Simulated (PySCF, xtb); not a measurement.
Bi(F)2(Et) (C2H5BiF2), SMILES [F][Bi]([CH2]C)[F].

xtb 6.7.1 with GFN2-xTB at its own geometry gives an orbital gap of 5.58 eV and a dipole moment of 6.18 D.

Geometry optimised at PBE0-D3(BJ)/def2-SVP. The structure was generated by enumeration; whether it is a known compound was not checked. The def2 effective core potentials stand for the cores of Bi; spin–orbit coupling is left out. One conformer was computed; it need not be the lowest.

What does B3LYP/def2-TZVP run with PySCF give? (An estimate is asked for; the answer gives what the named calculation found.)

gap 5.54 eV (levels -7.30 and -1.76 eV), dipole 4.44 D.
